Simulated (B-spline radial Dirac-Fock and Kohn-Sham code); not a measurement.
**Two-hole binding energies of Hs⁹⁴⁺**

System: hassium as Hs⁹⁴⁺, 1s2 2s2 2p6 3s2 3p2 (predicted ground configuration).

Level of theory: multi-electron Dirac-Fock with separately optimised hole states, Breit and Lamb-shift corrections added in first order; an atomic code on a B-spline grid. U is the two-hole binding energy less the two single-hole energies, the effective repulsion of the holes after relaxation. Each two-hole energy is an average over J within one jj subconfiguration.

```tsv
holes	E(a) (eV)	E(b) (eV)	E(ab) (eV)	U (eV)
1s⁻²	183441.9	183441.9	369893.8	3010.1
1s⁻¹ 2p1/2⁻¹	183441.9	43708.6	228232.5	1082.1
1s⁻¹ 2p3/2⁻¹	183441.9	34791.2	218941.7	708.7
2s⁻²	44645.5	44645.5	89875.0	584.0
2s⁻¹ 2p1/2⁻¹	44645.5	43708.6	?	?
2p1/2⁻²	43708.6	43708.6	88184.6	767.5
2s⁻¹ 2p3/2⁻¹	44645.5	34791.2	79930.6	493.9
2p1/2⁻¹ 2p3/2⁻¹	43708.6	34791.2	79079.3	579.6
2p3/2⁻²	34791.2	34791.2	70106.2	523.9
2p1/2⁻¹ 3s⁻¹	43708.6	17802.8	61816.3	304.9
2p3/2⁻¹ 3s⁻¹	34791.2	17802.8	52880.3	286.3
```

Q: Give the missing two-hole energy and U.

A: E(ab) = 88935.6 eV and U = 581.5 eV.

Values without a named source are computed, but for edge energies of neutral atoms, which are taken from tables.
